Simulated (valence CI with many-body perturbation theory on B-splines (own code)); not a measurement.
# Lv LXXXVI: what the settings do

Calculated by configuration interaction combined with many-body perturbation theory (CI+MBPT): three valence electrons over a frozen Dirac-Fock core [Ar] 3d10, a basis of 6 s, 6 p, 5 d, 3 f, 1 g functions for each j, with the one-electron correlation potential Σ1 (screened to all orders), the two-electron term Σ2, the three-electron term Σ3, Breit, model QED; selected single and double excitations, second order for the rest, scaled by the run's own slope (own B-spline code, finite nucleus).

The last digits are not significant, and no measured levels were compared; by estimate large intervals hold to a few tenths of a per cent, small ones and those within an open d or f shell to about a per cent. The start configuration was taken from a lighter ion of the sequence.

The reference run has the lowest level (4s^2 4p1/2) J=1/2 and an ionisation energy of 8658.99 eV. Its largest variational space holds 3040 state functions.

Levels are named by their leading jj configuration (3d3/2^4 stands for four electrons in 3d with j = 3/2), which in mixed levels can hold well under half, so a name can repeat and another be missing. Letters in brackets count levels of one name in rising energy.

Changed runs:
A. scale of Σ1 1 → 1.1
B. correlating orbitals by l 3 3 3 2 1 → 4 4 0 0 0; logarithmic knot step 0.27 → 0.33
C. Breit term on → off; QED terms on → off
D. correlating orbitals by l 3 3 3 2 1 → 2 2 1 1 0; natural orbitals for correlation on → off (bad on purpose)

Excitation energies of the reference run in cm⁻¹, and shifts in cm⁻¹:

| Level | Reference | A | B | C | D |
| --- | --- | --- | --- | --- | --- |
| (4s 4p1/2^2) J=1/2 | 1771990 | -301 | +105 | -9902 | -262 |
| (4s^2 4p3/2) J=3/2 | 9641000 | +841 | +196 | +105409 | -1115 |
| (4s 4p1/2 4p3/2) J=3/2 [a] | 11184700 | +540 | -428 | +96700 | -1876 |
| (4s 4p1/2 4p3/2) J=5/2 | 11322700 | +541 | +104 | +100617 | -1587 |
| (4s 4p1/2 4p3/2) J=3/2 [b] | 11484600 | +536 | +482 | +99494 | -1295 |
| (4s 4p1/2 4p3/2) J=1/2 | 11510400 | +543 | +496 | +97495 | -1254 |
| (4s^2 4d3/2) J=3/2 | 12262800 | +417 | +1611 | +127428 | -667 |
| (4p1/2^2 4p3/2) J=3/2 | 13253300 | +238 | +292 | +89623 | -1878 |
| (4s 4p1/2 4d3/2) J=3/2 [a] | 13672800 | +108 | +338 | +117512 | -2039 |
| (4s 4p1/2 4d3/2) J=5/2 | 13811400 | +108 | +1000 | +121673 | -1610 |
| (4s^2 4d5/2) J=5/2 | 13894300 | +681 | +1392 | +147423 | -973 |
| (4s 4p1/2 4d3/2) J=1/2 | 14007900 | +111 | +1787 | +117875 | -995 |
| Ionisation energy (eV) | 8658.99 | +0.29 | -0.07 | +23.61 | -0.40 |

Timing: 5 timed runs behind this took 18 to 24 s of wall time each (median 24 s), on one thread of Arm Neoverse V1. The hosts were shared, so the times are rough.
